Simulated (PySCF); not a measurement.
Predicted spectroscopic data

Calculated, not measured (PySCF 2.14): structure optimised with GFN2-xTB, shieldings: GIAO PBE0/pcSseg-1. Equivalent nuclei averaged, gas phase, no relativistic terms, one conformer.

δ = σ(ref) − σ, references computed at the same level: TMS for 1H and 13C. Splittings of carbon signals by F and P are missing where no couplings were computed. Where no couplings were computed, multiplicities follow the n + 1 count of equivalent neighbours, and m marks all less simple cases (inequivalent or close neighbours, rings, F or P nearby). Shifts are as computed. Against solution values, carbons near 30 ppm lie about +3 ppm off and those near 130 ppm about +5 ppm. Of 1211 compounds with measured shifts, 218 miss one by over three times the rms of a fit or turn the order of signals round; such compounds aren't used in these exercises.

**1.** SMILES Cc1nnc([SiH3])n1C(C)C, C6H13N3Si. 1H NMR (600 MHz, computed): δ 4.57 (s, 3H), 4.36 (sept, 1H), 2.66 (s, 3H), 1.52 (d, 6H). 13C{1H} NMR (computed): δ 154.0 (C), 151.8 (C), 51.0 (CH), 24.0 (CH3), 16.1 (CH3).

**2.** SMILES O=C1OCC=C1CF, C5H5FO2. 1H NMR (600 MHz, computed): δ 7.39 (m, 1H), 5.66 (m, 2H), 5.03 (m, 2H). 13C{1H} NMR (computed): δ 174.3, 150.7, 142.2, 84.3, 73.9.

Of two timed runs behind this (PBE0/pcSseg-1 NMR shielding; inputs of 13 to 23 atoms), the shorter needed 18 s of wall time and the longer 72 s, on one thread of Arm Neoverse V1. The hosts were shared, so the times are rough.
